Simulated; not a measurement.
Ionisation ladder of uranium, from U to U3+. Each ion is in the ground configuration listed by NIST, and IE = E(next ion) - E(this ion). All-electron calculation, scalar-relativistic Kohn-Sham, PBE, spin-polarised, spherical densities, finite nucleus; open shells are filled with parallel spins first (spin-orbit coupling, left out, can overturn this in heavy ions); Fermi nuclear charge, rms radius 5.8571 fm. Program: a radial shooting solver on a logarithmic mesh with Libxc functionals.

species,configuration,E (hartree),"IE, Delta-SCF (eV)",-e(HOMO) (eV),HOMO,<r> HOMO (bohr),"IE, NIST (eV)",kind,error (eV)
U,[Rn] 5f3 6d1 7s2,-27961.4510,5.726,2.688,6d up,3.19,6.194,exp.,-0.468
U+,[Rn] 5f3 7s2,-27961.2405,11.247,9.739,7s down,3.73,11.6,exp.,-0.353
U2+,[Rn] 5f4,-27960.8272,20.172,14.126,5f up,1.52,19.8,exp.,+0.372
U3+,[Rn] 5f3,-27960.0859,33.334,26.447,5f up,1.40,37,exp.,-3.366

Reference values: NIST Atomic Spectra Database (exp. = measured, semi-emp. = semi-empirical, theory = theoretical value adopted there). Errors are taken from the NIST values before rounding. The ionisation energy per charge of the ion left behind rises most, in proportion, at U3+ ([Rn] 5f3), from 6.724 to 8.333 eV. Against the entries that are not theoretical the mean signed error is -4.5 % and the largest -9.2 %. Open shells are spherical and high-spin; term and fine-structure splittings are not resolved. Spin-orbit splitting is averaged out at the scalar-relativistic level.

Timing: 5 timed runs behind this needed 0.25 to 2.7 s of wall time each (median 0.27 s), on one thread (processor not recorded).
